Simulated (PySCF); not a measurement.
## Finite-field polarisability of Ar²⁺ (argon, charge +2)

[Ne] 3s2 3p4, high-spin 3P determinant. All numbers are calculated (PySCF 2.14, the non-relativistic Hamiltonian (point nucleus), in dyall-acv3z (19s12p6d4f, 113 functions)). Frozen: [Ne]. Energy changes in a uniform field (μhartree):

```json
{"axis": "x", "F (au)": "0.0064", "HF": "-99.567", "MP2": "-98.104", "CCSD": "-97.581", "CCSD(T)": "-97.527"}
{"axis": "x", "F (au)": "0.0128", "HF": "-398.287", "MP2": "-392.438", "CCSD": "-390.345", "CCSD(T)": "-390.128"}
{"axis": "y", "F (au)": "0.0065", "HF": "-98.696", "MP2": "-98.659", "CCSD": "-98.487", "CCSD(T)": "-98.538"}
{"axis": "y", "F (au)": "0.013", "HF": "-394.828", "MP2": "-394.683", "CCSD": "-393.996", "CCSD(T)": "-394.201"}
```

By symmetry the remaining axis equals x.

**Question.** Derive α along x at CCSD(T) from the two fields.

**Answer.** With ΔE = −αF²/2 − γF⁴/24, α = −(16 ΔE(F) − ΔE(2F))/(6F²) = 4.762 bohr³.

**Question.** And the mean polarisability at each level?

**Answer.** The components xx, yy, zz at CCSD(T) are 4.762, 4.664, 4.762, the third axis being equal by symmetry to one of the two computed. Means: HF 4.798, MP2 4.750, CCSD 4.730, CCSD(T) 4.729 bohr³.
